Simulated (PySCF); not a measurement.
Dipole moment and polarisability of `COCOCC#N`

C4H7NO2.
Structure used (GFN2-xTB), in Å, numbered top down from 1:
```xyz
14
C4H7NO2 angstrom
C     -2.1155   -0.3611    0.3738
O     -1.1018    0.6205    0.4773
C     -0.2513    0.6666   -0.6214
O      0.5824   -0.4563   -0.7216
C      1.5242   -0.5598    0.3322
C      2.5891    0.4208    0.2161
N      3.4080    1.2096    0.1055
H     -2.6768   -0.3180    1.3042
H     -2.7784   -0.1428   -0.4705
H     -1.6876   -1.3594    0.2434
H     -0.8106    0.6861   -1.5678
H      0.3357    1.5891   -0.5087
H      1.0313   -0.4298    1.3077
H      1.9506   -1.5658    0.2659
```

Level: PBE0/def2-SVPD (PySCF), static field, nuclei fixed, core orbitals frozen in the response. The polarisability tensor in these axes (au):

```
x   74.60  7.33  0.10
y    7.33 57.27 -2.39
z    0.10 -2.39 52.02
```

Give the principal values, the mean and the anisotropy Δα = √{½[(α1 − α2)² + (α2 − α3)² + (α1 − α3)²]}.

Principal values 50.67, 55.91 and 77.31 au; mean 61.30 au = 9.08 Å³ = 10.11 × 10⁻⁴⁰ C²·m²/J; Δα = 24.44 au (40 % of the mean).

What is the dipole moment, and where does it point?

(-3.11, -2.41, 0.38) D, 3.95 D in size, pointing from the negative to the positive side. Measured along this direction, the outermost atoms are N7 at the negative end and H8 at the positive end.

Estimate the molar refractivity from the static electronic polarisability.

Lorentz–Lorenz: R = (4π/3)N_A α = 2.5225 cm³/(mol·Å³) × 9.08 Å³ = 22.9 cm³/mol, in the limit of long wavelengths.

In TDDFT the mean static polarisability is Σ f/ω² over all singlet excitations (ω in hartree). How much of it do the 6 lowest give? Their energies (eV) and oscillator strengths: 7.34, 0.0107; 7.44, 0.0116; 7.50, 0.0004; 7.84, 0.0117; 8.13, 0.0068; 8.22, 0.0095.

They add up to 0.63 au, 1.0 % of the 61.30 au; the largest single term is 0.16 au, from the state at 7.44 eV. Terms in order: 0.15, 0.16, 0.01, 0.14, 0.08, 0.10 au. Higher excitations give the rest. The strengths listed sum to 0.051.

Rayleigh depolarisation ratio (linearly polarised light, static tensor)?

ρ = 3Δα²/(45ᾱ² + 4Δα²) = 1792.6/(169081 + 2390.2) = 0.0105.

In a dilute gas of rigid molecules at 298 K, how does the orientational term μ²/3kT compare with the electronic polarisability?

In Gaussian units μ²/3kT = 126.53 Å³ against 9.08 Å³, a ratio of 13.93; the Debye molar polarisation (4π/3)N_A(α + μ²/3kT) is 342.1 cm³/mol, leaving out the vibrational part.

Isolated species at its GFN2-xTB geometry (one conformer only).

The run behind these numbers computed excited states as well. On Arm Neoverse N1, one thread (shared host), this took 46 s and 0.83 GiB of memory at its peak.
